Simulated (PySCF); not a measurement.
**A survey of ²⁹Si NMR shifts**

Method: shielding tensors at PBE0/pcSseg-1 (GIAO), coordinates at the GFN2-xTB level, in PySCF 2.14.0 with density-fitted response routines (isolated molecule, one conformer, one averaged value for each set of equivalent atoms, non-relativistic).

Shieldings were converted by a linear fit to measured shifts: ²⁹Si: δ = 279.94 − 0.822σ (rms 8.9 ppm, 72 shifts, 25.8 ppm with the 6 outliers that the fit left out vs TMS, solution or neat liquid). A few per cent of atoms miss by over 2 rms, more outside the fitted compound classes.

(1) Give the ²⁹Si shifts of `C[SiH2]C/C(Cl)=C/CC#N`, `C=N[SiH2]CC(=C)C`, `C=N[C@@H]1C[SiH2][C@@H]1C`, `CC[SiH2]CCl`, `C[Si@]([SiH3])(Cl)[SiH2][SiH3]`.

(2) Match the shifts 21.5, -32.5, -45.3 ppm to `CC1(C)C=C[SiH2]N1`, `CC1=C[Si@@](F)(C(Cl)Cl)CC1`, `N#Cc1ccn([SiH3])n1`.

Answers

(1) 
```csv
compound,environment,δ (ppm)
C[SiH2]C/C(Cl)=C/CC#N,"silicon bonded to 2 C, 2 H",-35.0
C=N[SiH2]CC(=C)C,"silicon bonded to C, N, 2 H",-32.9
C=N[C@@H]1C[SiH2][C@@H]1C,"silicon bonded to 2 C, 2 H, in a 4-membered ring",-30.7
CC[SiH2]CCl,"silicon bonded to 2 C, 2 H",-35.6
[CH3:1][Si@:2]([SiH3:3])([Cl:4])[SiH2:5][SiH3:6],"Si2: silicon bonded to C, Cl, 2 Si",5.9
[CH3:1][Si@:2]([SiH3:3])([Cl:4])[SiH2:5][SiH3:6],"Si3: silicon bonded to Si, 3 H",-93.4
[CH3:1][Si@:2]([SiH3:3])([Cl:4])[SiH2:5][SiH3:6],"Si5: silicon bonded to 2 Si, 2 H",-103.7
[CH3:1][Si@:2]([SiH3:3])([Cl:4])[SiH2:5][SiH3:6],"Si6: silicon bonded to Si, 3 H",-104.8
```

(2) 21.5: CC1=C[Si@@](F)(C(Cl)Cl)CC1 (silicon bonded to 3 C, F, in a 5-membered ring); -32.5: CC1(C)C=C[SiH2]N1 (silicon bonded to C, N, 2 H, in a 5-membered ring); -45.3: N#Cc1ccn([SiH3])n1 (silicon bonded to N, 3 H).

Run times: 8 timed runs behind this (PBE0/pcSseg-1 NMR shielding; inputs of 13 to 19 atoms) needed 17 s to 2 min of wall time each (median 53 s), on one thread of various AMD EPYC, Arm Neoverse and Intel Xeon processors (where recorded). Some hosts were shared with other jobs, which can slow a run.
